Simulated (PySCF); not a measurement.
C3H10OSi, charge -1, doublet, at a GFN2-xTB geometry (a state made from the parent by changing its charge; the spin is typed, not shown lowest) (in this run its highest filled SCF level lies above zero, so its values depend strongly on the basis, on diffuse functions most of all); HF/STO-3G in PySCF.

Starting point, a job that works:

PySCF was given this input:
```python
from pyscf import gto, scf

mol = gto.M(
    atom='''
C     0.25810500    1.61005659   -1.27897079
Si   -0.12363230   -0.09155022   -0.29900619
C    -0.73203227   -1.88819897    0.47322274
C     1.69252362   -0.29976757    0.36371436
O    -1.09534832    0.79712445    0.79603221
H     0.96028164    1.45565335   -2.09936028
H     0.69243198    2.35867756   -0.61303408
H    -0.64626722    2.04413102   -1.70290150
H    -0.51617590   -1.96135055    1.54630561
H    -0.23942836   -2.73445673   -0.00574898
H    -1.80812858   -2.03778082    0.35411092
H     2.42167298    0.09159140   -0.34512197
H     1.84613086    0.23840435    1.30320670
H     1.95014350   -1.34242788    0.54781154
H    -1.47860015    0.25972567    1.48476329
''',
    basis='sto-3g',
    charge=-1,
    spin=1,
    verbose=5,
)

mf = scf.UHF(mol)
mf.kernel()
```

It converges to -477.27659 Eh.

Edit:
```diff
-H     1.84613086    0.23840435    1.30320670
+H     1.73860579   -0.13831599    0.64556206
```

Q: What happens when this is run?

A: Atom 13 was placed far too close to atom 4. The run ends without an error, but with the wrong result: -474.28942 Eh against -477.27659 Eh for the correct input (2.99 Eh). Signs: nuclear repulsion 252.64 Eh in place of 244.62 Eh.

Edit:
```diff
-H    -1.80812858   -2.03778082    0.35411092
+H    -1.80812858   -2.03778082
```

Q: What does the program do after this edit?

A: The z coordinate of atom 11 was lost. The program stops before any SCF cycle: `ValueError: Coordinates error in H    -1.80812858   -2.03778082`.

Edit:
```diff
     spin=1,
+    unit='Bohr',
 )
```

Q: Predict the outcome of the edited job.

A: unit='Bohr' was typed over coordinates in ångström. The run ends without an error, but with the wrong result: -464.78466 Eh against -477.27659 Eh for the correct input (12.49 Eh). Signs: nuclear repulsion 462.26 Eh in place of 244.62 Eh; <S^2> 0.75 in place of 0.77.
